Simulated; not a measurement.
A set of 12 reactions (redistribution), with CCSD(T)/CBS values in kJ/mol:

```tsv
reaction	ΔE
`C=CBI` + GeH₄ → `BI` + `C=[CH][GeH3]`	45.7
`B[SiH](F)F` + `[CH3][Al]([F])[S][SiH3]` → `B[Si](F)(F)[SiH3]` + `[CH3][Al]([F])[SH]`	70.5
`C[SiH](C)[N]([GeH3])[SiH2]Cl` + `C[CH2][AlH2]` → `C[SiH](C)[AlH2]` + `CC[N]([GeH3])[SiH2]Cl`	134.7
`N[Si](O)(F)Cl` + `F[SiH2]S[SiH2]Cl` → `N[Si](F)(Cl)Cl` + `O[SiH2]S[SiH2]F`	16.2
`O=C([SiH3])BO` + `C[NH][GeH2][F]` → `CNBO` + `O=[C]([SiH3])[GeH2][F]`	-74.9
`[SnH3][CH2][SnH3]` + `CC[SiH](N)[SiH3]` → `N[SiH]([SiH3])[SnH3]` + `CC[CH2][SnH3]`	3.3
`FB(F)N[SiH3]` + `C[NH][AlH][Cl]` → `[SiH3][NH][AlH][Cl]` + `CNB(F)F`	-15.7
`C[CH2][Sn][NH2]` + `O[AsH]O` → `C[CH2][Sn][OH]` + `N[AsH]O`	-12.1
`[OH][AlH][SiH2]O` + `CS[SiH2]BCl` → `O[SiH2][AlH][Cl]` + `CS[SiH2]BO`	-72.6
`[NH2][Cd][SH]` + `CN(C)[SiH2]S` → `C[N](C)[Cd][SH]` + `N[SiH2]S`	21.8
`[CH3][Cd][Cl]` + `OC(F)[SeH]` → `[F][Cd][Cl]` + `CC(O)[SeH]`	-52.0
`C=C(F)[SiH2]Cl` + `[SiH3]B[SiH3]` → `[SiH3][SiH2]Cl` + `C=C(F)B[SiH3]`	-48.3
```

Isolated molecules relaxed with PBE0-D4/def2-TZVP; ΔE leaves out vibrations. CCSD(T)/CBS adds triple-zeta CCSD(T) − MP2 to the extrapolated MP2 energy (def2 sets, frozen cores). DFT in def2-TZVPP. B3LYP here is the variant with VWN-RPA as its local correlation; programs differ in this. Elements past krypton have def2 core potentials. For As, Cd, Ge, I, Se, Sn outer-core shells are correlated without core-valence functions, which leaves a few kJ/mol of doubt a bond. Scalar relativity is left out up to krypton. Each species was taken in one conformer, which may not be the lowest.

Q: Give the mean, mean absolute and largest difference (level minus CCSD(T)/CBS, kJ/mol) for: PBE0-D4, ωB97X-V, ωB97M-V, PBE, PBE0, B3LYP, HF/def2-TZVPP, MP2/def2-TZVPP, CCSD/def2-TZVPP, CCSD(T)/def2-TZVPP, MP2/def2-QZVPP, HF/CBS(def2), MP2/CBS(def2), CCSD/CBS(def2). (Best estimate.)

A: Computed: 
```
             level  mean  mean absolute  largest
           PBE0-D4  -2.9            7.0     16.9
           ωB97X-V  -1.1            2.8      7.2
           ωB97M-V   1.0            3.2     12.2
               PBE  -5.0           10.6    -26.3
              PBE0  -3.7            8.1     18.9
             B3LYP  -2.9            7.1     17.8
     HF/def2-TZVPP  -1.1            2.9     -9.8
    MP2/def2-TZVPP   3.7            4.2     17.0
   CCSD/def2-TZVPP   0.4            2.0      9.5
CCSD(T)/def2-TZVPP   0.8            2.1     13.3
    MP2/def2-QZVPP   3.2            3.5     11.5
      HF/CBS(def2)  -1.2            3.6    -12.0
     MP2/CBS(def2)   2.8            3.2     12.3
    CCSD/CBS(def2)  -0.5            0.9     -3.9
```

The largest T1 diagnostic in the set is 0.016, for `O=C([SiH3])BO` (customary mark 0.02).

CCSD(T)/CBS is a level of theory with its own doubt, and the functionals carry their triple-zeta basis error, so these figures describe this set and don't rank the functionals.

Wall-clock times of runs on species here (3 to 19 atoms): PBE0-D4/def2-TZVPP single point (48 runs), 0.55 to 12 s each on 2 to 4 threads, plus one NVIDIA H100 GPU for 4 of the runs; wB97M-V/def2-TZVPP single point (48 runs), 2.2 to 36 s each on 2 to 4 threads, plus one NVIDIA H100 GPU for 4 of the runs; CCSD(T)/def2-QZVPP single point (3 runs), 15 to 33 s each on 2 to 4 threads, plus one NVIDIA H100 GPU for one of the runs; PBE0-D4/def2-TZVP vibrational analysis (36 runs), 7.5 s to 6.9 min each on 2 to 4 threads, plus one NVIDIA H100 GPU for 3 of the runs. They ran on various AMD EPYC, Arm Neoverse and Intel Xeon processors (where recorded). Some hosts and some GPUs were shared with other jobs. The program was a development build.
